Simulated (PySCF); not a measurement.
PySCF input file for Cu(F) anion (CuF), SMILES [F][Cu] (connectivity only; charge and spin as stated), charge -1, multiplicity 2, PBE/def2-TZVPD. Coordinates come from a PBE-D3(BJ)/def2-TZVPD optimisation. The multiplicity is an assumed one; other spin states were not compared.

```python
import numpy as np
from pyscf import gto, scf, dft, lo
from pyscf.data import radii
from pyscf.prop.polarizability import uks as pol

mol = gto.M(
    atom='''
    Cu    0.00000000    0.00000000   -0.44209255
    F     0.00000000    0.00000000    1.42452045
    ''',
    basis='def2-TZVPD',
    charge=-1,
    spin=1,
    max_memory=1600,
    verbose=4,
)
mf = dft.UKS(mol, xc='pbe').density_fit(auxbasis='def2-universal-jkfit')
mf.grids.level = 3
mf.conv_tol = 1e-10
mf.max_cycle = 100
mf.kernel()
fine, coarse = mf.grids, dft.Grids(mol).set(level=1).build(with_non0tab=True)
for _ in range(3):  # follow internal instabilities
    mf.grids = coarse
    mo, _, stable, _ = mf.stability(return_status=True, nroots=4)
    mf.grids = fine
    if stable:
        break
    mf.kernel(mf.make_rdm1(mo, mf.mo_occ))
mf.analyze()

# [left out here: the lines that compute and print the populations, bond orders and multipoles]
```

Log of the run:

```
PySCF version 2.14.0

[INPUT] verbose = 4
[INPUT] num. atoms = 2
[INPUT] num. electrons = 39
[INPUT] charge = -1
[INPUT] spin (= nelec alpha-beta = 2S) = 1
[INPUT] symmetry False subgroup None
[INPUT] Mole.unit = angstrom
[INPUT] Symbol           X                Y                Z      unit          X                Y                Z       unit  Magmom
[INPUT]  1 Cu     0.000000000000   0.000000000000  -0.442092550000 AA    0.000000000000   0.000000000000  -0.835433841211 Bohr   0.0
[INPUT]  2 F      0.000000000000   0.000000000000   1.424520450000 AA    0.000000000000   0.000000000000   2.691953509342 Bohr   0.0

nuclear repulsion = 73.9924408809539
number of shells = 30
number of NR pGTOs = 150
number of NR cGTOs = 88
basis = def2-TZVPD
ecp = {}


[settings echo left out]
init E= -1739.60922845114
  alpha nocc = 20  HOMO = -0.00419250190733371  LUMO = 0.00176221376542197

WARN: beta  nocc = 19  HOMO -0.00419253020717927 >= LUMO -0.00419250190730479


WARN: HOMO -0.00419250190733371 >= LUMO -0.00419250190730479

cycle= 1 E= -1726.21143973067  delta_E= 13.4  |g|=  6.8  |ddm|= 2.78
  alpha nocc = 20  HOMO = -1.10881106916149  LUMO = -0.787255901480262
  beta  nocc = 19  HOMO = -1.47375626376508  LUMO = -1.1034919247591
  HOMO = -1.10881106916  LUMO = -1.10349192476  gap/eV = 0.14474
cycle= 2 E= -1692.44518945096  delta_E= 33.8  |g|= 11.2  |ddm|= 9.06
  alpha nocc = 20  HOMO = -0.435068283330189  LUMO = -0.157947481086531
  beta  nocc = 19  HOMO = -1.28141734031108  LUMO = -0.421647613403572
  HOMO = -0.43506828333  LUMO = -0.421647613404  gap/eV = 0.36520
cycle= 3 E= -1735.73351466679  delta_E= -43.3  |g|= 4.56  |ddm|= 8.05
  alpha nocc = 20  HOMO = 0.0631472190383775  LUMO = 0.151620516730065
  beta  nocc = 19  HOMO = -0.00300511060305467  LUMO = 0.088756813325837
  HOMO = 0.0631472190384  LUMO = 0.0887568133258  gap/eV = 0.69687
cycle= 4 E= -1725.82620101233  delta_E= 9.91  |g|= 4.16  |ddm|= 3.56
  alpha nocc = 20  HOMO = -0.109067395429093  LUMO = 0.0159967277652855
  beta  nocc = 19  HOMO = -0.41484264222967  LUMO = -0.0824871947865233
  HOMO = -0.109067395429  LUMO = -0.0824871947865  gap/eV = 0.72328
cycle= 5 E= -1738.51418615482  delta_E= -12.7  |g|= 2.44  |ddm|= 3.68
  alpha nocc = 20  HOMO = 0.0999382487026771  LUMO = 0.179158014219218
  beta  nocc = 19  HOMO = 0.094885809045235  LUMO = 0.107637449707239
  HOMO = 0.0999382487027  LUMO = 0.107637449707  gap/eV = 0.20951
cycle= 6 E= -1739.99069781015  delta_E= -1.48  |g|= 0.698  |ddm|= 2.07
  alpha nocc = 20  HOMO = 0.0541942778864382  LUMO = 0.149784063434929
  beta  nocc = 19  HOMO = 0.00549871451643142  LUMO = 0.0780381350080575
  HOMO = 0.0541942778864  LUMO = 0.0780381350081  gap/eV = 0.64882
cycle= 7 E= -1740.10675268782  delta_E= -0.116  |g|= 0.269  |ddm|= 0.704
  alpha nocc = 20  HOMO = 0.043236324496215  LUMO = 0.147507243644533
  beta  nocc = 19  HOMO = 0.0111515226015736  LUMO = 0.0766763264811487
  HOMO = 0.0432363244962  LUMO = 0.0766763264811  gap/eV = 0.90995
cycle= 8 E= -1740.12176998038  delta_E= -0.015  |g|= 0.0955  |ddm|= 0.235
  alpha nocc = 20  HOMO = 0.048299364404119  LUMO = 0.149398017034475
  beta  nocc = 19  HOMO = 0.0181895644221134  LUMO = 0.0821028215479274
  HOMO = 0.0482993644041  LUMO = 0.0821028215479  gap/eV = 0.91984
cycle= 9 E= -1740.12400672998  delta_E= -0.00224  |g|= 0.0318  |ddm|= 0.0485
  alpha nocc = 20  HOMO = 0.0494356060072103  LUMO = 0.149920512688702
  beta  nocc = 19  HOMO = 0.0212914532008582  LUMO = 0.0839621581154262
  HOMO = 0.0494356060072  LUMO = 0.0839621581154  gap/eV = 0.93952
cycle= 10 E= -1740.12427051282  delta_E= -0.000264  |g|= 0.00572  |ddm|= 0.0219
  alpha nocc = 20  HOMO = 0.0496829540399239  LUMO = 0.149911941351138
  beta  nocc = 19  HOMO = 0.0215290482995611  LUMO = 0.084317720343023
  HOMO = 0.0496829540399  LUMO = 0.084317720343  gap/eV = 0.94246
cycle= 11 E= -1740.12427761486  delta_E= -7.1e-06  |g|= 0.000467  |ddm|= 0.00457
  alpha nocc = 20  HOMO = 0.0495700203665193  LUMO = 0.149861478525507
  beta  nocc = 19  HOMO = 0.02136653259643  LUMO = 0.0842284600223735
  HOMO = 0.0495700203665  LUMO = 0.0842284600224  gap/eV = 0.94310
cycle= 12 E= -1740.12427759125  delta_E= 2.36e-08  |g|= 0.000624  |ddm|= 0.000949
  alpha nocc = 20  HOMO = 0.0495962210445149  LUMO = 0.149880666980215
  beta  nocc = 19  HOMO = 0.021426474562164  LUMO = 0.0842647115504178
  HOMO = 0.0495962210445  LUMO = 0.0842647115504  gap/eV = 0.94338
cycle= 13 E= -1740.1242776829  delta_E= -9.17e-08  |g|= 6.35e-05  |ddm|= 0.000429
  alpha nocc = 20  HOMO = 0.0495960598204752  LUMO = 0.149881889616485
  beta  nocc = 19  HOMO = 0.0214306035091711  LUMO = 0.0842657481415188
  HOMO = 0.0495960598205  LUMO = 0.0842657481415  gap/eV = 0.94341
cycle= 14 E= -1740.12427768376  delta_E= -8.59e-10  |g|= 5.59e-06  |ddm|= 4.06e-05
  alpha nocc = 20  HOMO = 0.0495960322285177  LUMO = 0.149881709701331
  beta  nocc = 19  HOMO = 0.0214301449039816  LUMO = 0.0842654879051068
[...]

 ** Mulliken spin pop alpha/beta on meta-lowdin orthogonal AOs **
 ** Mulliken Spin Density (per AO)  **
spin_pop of  0 Cu 1s        0.00000
spin_pop of  0 Cu 2s        0.00000
spin_pop of  0 Cu 3s        0.00001
spin_pop of  0 Cu 4s        0.58758
spin_pop of  0 Cu 5s        0.02017
spin_pop of  0 Cu 6s        0.00001
spin_pop of  0 Cu 2px      -0.00000
spin_pop of  0 Cu 2py      -0.00000
spin_pop of  0 Cu 2pz      -0.00000
spin_pop of  0 Cu 3px       0.00000
spin_pop of  0 Cu 3py       0.00000
spin_pop of  0 Cu 3pz      -0.00000
spin_pop of  0 Cu 4px       0.00306
spin_pop of  0 Cu 4py       0.00306
spin_pop of  0 Cu 4pz       0.07386
spin_pop of  0 Cu 5px       0.00021
spin_pop of  0 Cu 5py       0.00021
spin_pop of  0 Cu 5pz       0.00589
spin_pop of  0 Cu 6px       0.00020
spin_pop of  0 Cu 6py       0.00020
spin_pop of  0 Cu 6pz       0.01361
spin_pop of  0 Cu 3dxy     -0.00051
spin_pop of  0 Cu 3dyz     -0.00459
spin_pop of  0 Cu 3dz^2     0.14625
spin_pop of  0 Cu 3dxz     -0.00459
spin_pop of  0 Cu 3dx2-y2   -0.00051
spin_pop of  0 Cu 4dxy      0.00017
spin_pop of  0 Cu 4dyz      0.00073
spin_pop of  0 Cu 4dz^2     0.00322
spin_pop of  0 Cu 4dxz      0.00073
spin_pop of  0 Cu 4dx2-y2    0.00017
spin_pop of  0 Cu 5dxy      0.00028
spin_pop of  0 Cu 5dyz      0.00066
spin_pop of  0 Cu 5dz^2     0.00406
spin_pop of  0 Cu 5dxz      0.00066
spin_pop of  0 Cu 5dx2-y2    0.00028
spin_pop of  0 Cu 6dxy      0.00008
spin_pop of  0 Cu 6dyz      0.00008
spin_pop of  0 Cu 6dz^2     0.00167
spin_pop of  0 Cu 6dxz      0.00008
spin_pop of  0 Cu 6dx2-y2    0.00008
spin_pop of  0 Cu 4f-3     -0.00000
spin_pop of  0 Cu 4f-2      0.00000
spin_pop of  0 Cu 4f-1      0.00000
spin_pop of  0 Cu 4f+0      0.00000
spin_pop of  0 Cu 4f+1      0.00000
spin_pop of  0 Cu 4f+2      0.00000
spin_pop of  0 Cu 4f+3     -0.00000
spin_pop of  1 F 1s       -0.00000
spin_pop of  1 F 2s        0.01580
spin_pop of  1 F 3s        0.02151
spin_pop of  1 F 4s        0.00596
spin_pop of  1 F 5s        0.00048
spin_pop of  1 F 6s        0.00001
spin_pop of  1 F 2px      -0.00097
spin_pop of  1 F 2py      -0.00097
spin_pop of  1 F 2pz       0.08695
spin_pop of  1 F 3px       0.00037
spin_pop of  1 F 3py       0.00037
spin_pop of  1 F 3pz       0.01119
spin_pop of  1 F 4px       0.00018
spin_pop of  1 F 4py       0.00018
spin_pop of  1 F 4pz      -0.00003
spin_pop of  1 F 5px       0.00007
spin_pop of  1 F 5py       0.00007
spin_pop of  1 F 5pz       0.00166
spin_pop of  1 F 3dxy     -0.00000
spin_pop of  1 F 3dyz     -0.00001
spin_pop of  1 F 3dz^2     0.00001
spin_pop of  1 F 3dxz     -0.00001
spin_pop of  1 F 3dx2-y2   -0.00000
spin_pop of  1 F 4dxy     -0.00001
spin_pop of  1 F 4dyz     -0.00001
spin_pop of  1 F 4dz^2    -0.00002
spin_pop of  1 F 4dxz     -0.00001
spin_pop of  1 F 4dx2-y2   -0.00001
spin_pop of  1 F 5dxy     -0.00001
spin_pop of  1 F 5dyz      0.00003
spin_pop of  1 F 5dz^2     0.00015
spin_pop of  1 F 5dxz      0.00003
spin_pop of  1 F 5dx2-y2   -0.00001
spin_pop of  1 F 4f-3     -0.00000
spin_pop of  1 F 4f-2      0.00000
spin_pop of  1 F 4f-1      0.00000
spin_pop of  1 F 4f+0      0.00000
spin_pop of  1 F 4f+1      0.00000
spin_pop of  1 F 4f+2      0.00000
spin_pop of  1 F 4f+3     -0.00000
 ** Mulliken Spin Density (per atom)  **
spin density of  0 Cu =      0.85702
spin density of  1 F =      0.14298
 ** Mulliken pop alpha/beta on meta-lowdin orthogonal AOs **
 ** Mulliken pop       alpha | beta **
pop of  0 Cu 1s        0.99999 | 0.99999
pop of  0 Cu 2s        0.99987 | 0.99987
pop of  0 Cu 3s        0.99966 | 0.99965
pop of  0 Cu 4s        0.89028 | 0.30270
pop of  0 Cu 5s        0.02250 | 0.00233
pop of  0 Cu 6s        0.00041 | 0.00041
pop of  0 Cu 2px       0.99998 | 0.99998
pop of  0 Cu 2py       0.99998 | 0.99998
pop of  0 Cu 2pz       0.99998 | 0.99998
pop of  0 Cu 3px       0.99996 | 0.99996
pop of  0 Cu 3py       0.99996 | 0.99996
pop of  0 Cu 3pz       0.99995 | 0.99996
pop of  0 Cu 4px       0.00921 | 0.00615
pop of  0 Cu 4py       0.00921 | 0.00615
pop of  0 Cu 4pz       0.07603 | 0.00217
pop of  0 Cu 5px       0.00055 | 0.00035
pop of  0 Cu 5py       0.00055 | 0.00035
pop of  0 Cu 5pz       0.00619 | 0.00030
pop of  0 Cu 6px       0.00055 | 0.00036
pop of  0 Cu 6py       0.00055 | 0.00036
pop of  0 Cu 6pz       0.01396 | 0.00035
pop of  0 Cu 3dxy      0.99653 | 0.99705
pop of  0 Cu 3dyz      0.99229 | 0.99688
pop of  0 Cu 3dz^2     0.97397 | 0.82772
pop of  0 Cu 3dxz      0.99229 | 0.99688
pop of  0 Cu 3dx2-y2    0.99653 | 0.99705
pop of  0 Cu 4dxy      0.00133 | 0.00116
pop of  0 Cu 4dyz      0.00155 | 0.00082
pop of  0 Cu 4dz^2     0.00407 | 0.00085
pop of  0 Cu 4dxz      0.00155 | 0.00082
pop of  0 Cu 4dx2-y2    0.00133 | 0.00116
pop of  0 Cu 5dxy      0.00175 | 0.00147
pop of  0 Cu 5dyz      0.00159 | 0.00093
pop of  0 Cu 5dz^2     0.00534 | 0.00128
pop of  0 Cu 5dxz      0.00159 | 0.00093
pop of  0 Cu 5dx2-y2    0.00175 | 0.00147
pop of  0 Cu 6dxy      0.00031 | 0.00023
pop of  0 Cu 6dyz      0.00021 | 0.00013
pop of  0 Cu 6dz^2     0.00223 | 0.00056
pop of  0 Cu 6dxz      0.00021 | 0.00013
pop of  0 Cu 6dx2-y2    0.00031 | 0.00023
pop of  0 Cu 4f-3      0.00000 | 0.00000
pop of  0 Cu 4f-2      0.00000 | 0.00000
pop of  0 Cu 4f-1      0.00000 | 0.00000
pop of  0 Cu 4f+0      0.00001 | 0.00001
pop of  0 Cu 4f+1      0.00000 | 0.00000
pop of  0 Cu 4f+2      0.00000 | 0.00000
pop of  0 Cu 4f+3      0.00000 | 0.00000
pop of  1 F 1s        0.99998 | 0.99998
pop of  1 F 2s        0.99289 | 0.97709
pop of  1 F 3s        0.02257 | 0.00106
pop of  1 F 4s        0.00613 | 0.00017
pop of  1 F 5s        0.00063 | 0.00015
pop of  1 F 6s        0.00014 | 0.00013
pop of  1 F 2px       0.98454 | 0.98551
pop of  1 F 2py       0.98454 | 0.98551
pop of  1 F 2pz       0.96487 | 0.87792
pop of  1 F 3px       0.00804 | 0.00767
pop of  1 F 3py       0.00804 | 0.00767
pop of  1 F 3pz       0.01485 | 0.00366
pop of  1 F 4px       0.00086 | 0.00068
pop of  1 F 4py       0.00086 | 0.00068
pop of  1 F 4pz       0.00009 | 0.00011
pop of  1 F 5px       0.00013 | 0.00006
pop of  1 F 5py       0.00013 | 0.00006
pop of  1 F 5pz       0.00215 | 0.00049
pop of  1 F 3dxy      0.00001 | 0.00002
pop of  1 F 3dyz      0.00023 | 0.00025
pop of  1 F 3dz^2     0.00067 | 0.00066
pop of  1 F 3dxz      0.00023 | 0.00025
pop of  1 F 3dx2-y2    0.00001 | 0.00002
pop of  1 F 4dxy      0.00003 | 0.00003
pop of  1 F 4dyz      0.00016 | 0.00016
pop of  1 F 4dz^2     0.00030 | 0.00033
pop of  1 F 4dxz      0.00016 | 0.00016
pop of  1 F 4dx2-y2    0.00003 | 0.00003
pop of  1 F 5dxy      0.00005 | 0.00005
pop of  1 F 5dyz      0.00015 | 0.00012
pop of  1 F 5dz^2     0.00026 | 0.00012
pop of  1 F 5dxz      0.00015 | 0.00012
pop of  1 F 5dx2-y2    0.00005 | 0.00005
pop of  1 F 4f-3      0.00000 | 0.00000
pop of  1 F 4f-2      0.00000 | 0.00000
pop of  1 F 4f-1      0.00001 | 0.00000
pop of  1 F 4f+0      0.00001 | 0.00001
pop of  1 F 4f+1      0.00001 | 0.00000
pop of  1 F 4f+2      0.00000 | 0.00000
pop of  1 F 4f+3      0.00000 | 0.00000
In total            20.00000 | 19.00000
 [note: PySCF takes these on meta-Lowdin orbitals]
 ** Mulliken atomic charges   ( Nelec_alpha | Nelec_beta ) **
charge of  0Cu =     -0.15510  (    15.00606     14.14904 )
charge of  1F =     -0.84490  (     4.99394      4.85096 )

WARN: System has nonzero charge -1; the dipole moment is origin-dependent.
Location of origin: [0. 0. 0.]

Dipole moment(X, Y, Z, Debye):  0.00000,  0.00000, -0.27572
Mulliken charges [-0.3771 -0.6229] spin [ 1.039 -0.039]
lowdin charges [-0.2626 -0.7374] spin [0.8934 0.1066]
meta_lowdin charges [-0.1551 -0.8449] spin [0.857 0.143]
bond order Cu1-F2: Mayer 0.221, Wiberg (Lowdin) 1.324
dipole / D [ 0.      0.     -0.2757] traceless quadrupole (Buckingham) / D A [[  5.3639  -0.      -0.    ]
 [ -0.       5.3639   0.    ]
 [ -0.       0.     -10.7278]]
ESP charges [-0.5073 -0.4927]
Isotropic polarizability 91.229411306
Polarizability anisotropy 4.93159754632
```

The run converged.
